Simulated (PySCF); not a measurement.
H₄F₂Ga₂, singlet, at a GFN2-xTB geometry (such geometries of metal compounds can be far from the true shape). Base run: MN15/6-31G (PySCF).

Here is a job for PySCF.
```python
from pyscf import gto, scf, dft

mol = gto.Mole()
mol.atom = '''
    Ga    1.564462    0.013201    0.000685
    Ga   -1.564462   -0.013201   -0.000685
    F    -0.010477    1.241196    0.009028
    H     2.158458    0.007958    1.410900
    H     2.159519    0.028478   -1.409009
    F     0.010477   -1.241196   -0.009028
    H    -2.159519   -0.028478    1.409009
    H    -2.158458   -0.007958   -1.410900
'''
mol.basis = '6-31g'
mol.charge = 0
mol.spin = 0
mol.verbose = 3
mol.build()

mf = dft.RKS(mol)
mf.xc = 'mn15'
mf.kernel()
mf.analyze()
```

Variants of this job, named by their change:

| change | ΔE vs base (mEh) | grid points | electrons on the grid |
|---|---|---|---|
| base | 0.000 | 109568 | 83.99995 |
| grids.level = 7 | -0.001 | 555592 | 84.00000 |
| grids.atom_grid = (99, 590) | 0.000 | 254544 | 84.00002 |
| grids.prune = dft.gen_grid.treutler_prune | -0.015 | 99152 | 83.99996 |
| grids.radi_method = gauss_chebyshev | 0.022 | 106928 | 83.99995 |
| grids.radi_method = mura_knowles | 0.013 | 103520 | 83.99995 |
| grids.atom_grid = (30, 110) | 151.9 | 19656 | 83.99964 |
| grids.level = 5 | 0.001 | 272472 | 84.00000 |
| grids.level = 1 | -0.664 | 35320 | 84.00018 |
| grids.becke_scheme = stratmann | -0.023 | 109568 | 83.99998 |
| small_rho_cutoff = 0 | 0.000 | 109568 | 83.99995 |
